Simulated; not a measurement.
`COB(F)F` + dimethylamine → `CN(C)B(F)F` + CH₃OH at 600 K and 1 bar (ligand exchange at a B–O bond).

Calculated with an electronic-structure code (gas phase, PBE0-D4/def2-TZVP geometries, no zero-point term in ΔE). CCSD(T)/CBS is the MP2 limit (def2-TZVPP, def2-QZVPP) plus CCSD(T) − MP2 in def2-TZVPP, frozen cores. This one scheme is used for every species. Each species was taken in one conformer, which may not be the lowest.

```
     species  CCSD(T)/CBS energy (Eh)  H − E (kJ/mol)  S (J/(mol·K))
   `COB(F)F`               -339.57759           185.5          383.6
       `CNC`               -135.00321           284.6          333.5
`CN(C)B(F)F`               -358.96075           307.0          425.7
       CH₃OH               -115.61712           163.6          277.3
```

H − E and S are ideal-gas, rigid-rotor, harmonic terms from PBE0-D4/def2-TZVP, for one conformer and one mirror image of each species. 1 Eh = 2625.50 kJ/mol, R = 8.31446 J/(mol·K).

Problem. By hand: ΔE, ΔH, ΔS and ΔG.

Solution. ΔE = (-358.96075) + (-115.61712) − (-339.57759) − (-135.00321) = 0.00293 Eh = 7.7 kJ/mol. Δ(H − E) = 307.0 + 163.6 − 185.5 − 284.6 = 0.5, so ΔH = 8.2 kJ/mol. ΔS = 425.7 + 277.3 − 383.6 − 333.5 = -14.1 J/(mol·K). ΔG = 8.2 − 600 × (-14.1)/1000 = 16.7 kJ/mol.

Problem. By hand: the equilibrium constant, and the temperature at which ΔG would vanish if ΔH and ΔS stayed fixed.

Solution. log₁₀ K = −ΔG/(RT ln 10) = -1.5. ΔH and −TΔS have one sign here, so there is no such temperature.

TΔS isn't small against ΔH here. A doubt of 5 kJ/mol in ΔE shifts log₁₀ K by 0.4 here. Other conformers and mirror images would add mixing entropy, several J/(mol·K) or more a flexible species. Modes under 60 cm⁻¹, often nearly free rotors, make the harmonic entropy too high. These are equilibria of isolated gas molecules and say nothing of rates. Largest T1 diagnostic: 0.012 (customary marks: 0.02 for closed shells, 0.045 for open ones).

Wall times of runs on species here (6 to 12 atoms): PBE0-D4/def2-TZVPP single point (4 runs), 1.2 to 3.4 s each on 2 to 4 threads; PBE0-D4/def2-TZVP relaxation (4 runs), 6 to 45 s each on 2 to 4 threads; MP2/def2-QZVPP single point (3 runs), 12 to 32 s each on 2 to 4 threads; CCSD(T)/def2-TZVPP single point (4 runs), 6.5 s to 5.6 min each on 2 to 4 threads; CCSD(T)/def2-QZVPP single point, 87 s on 2 threads; PBE0-D4/def2-TZVP vibrational analysis (4 runs), 29 s to 3.2 min each on 2 to 4 threads. The processor was Arm Neoverse V1 (where recorded). Some hosts were shared, and the program was a development build.
